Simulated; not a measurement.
Molecule: hydrogen fluoride with 1 H2O, sum formula H3OF, charge 0, multiplicity 1. 
Geometry from a B3LYP-D3(BJ)/def2-TZVP optimisation:
```xyz
5

F      0.4907     0.3324    -1.2712
H      0.0969     0.1289    -0.4371
O     -0.5016    -0.2696     1.0929
H     -0.3958    -1.1993     1.3235
H     -0.1045     0.2356     1.8112
```

Basis-set convergence of Hartree-Fock and CCSD correlation energies (hartree) with the program. Correlated levels leave the core frozen unless marked. Spin-orbit coupling is left out. No relativistic terms.

```
basis    functions       E(HF)  E(corr, CCSD)
-------  ---------  ----------  -------------
cc-pVDZ         43  -176.06043       -0.42094
cc-pVTZ        102  -176.12665       -0.54450
cc-pVQZ        200  -176.14300       -0.58679
```

Extrapolating the two largest sets (X = 3 and 4) as X^-3: E(corr) = (64·(-0.58679) - 27·(-0.54450))/37 = -0.6177 Eh, an estimate of the basis-set limit. The largest set recovers 95.0 % of it, the smallest 68.2 %.
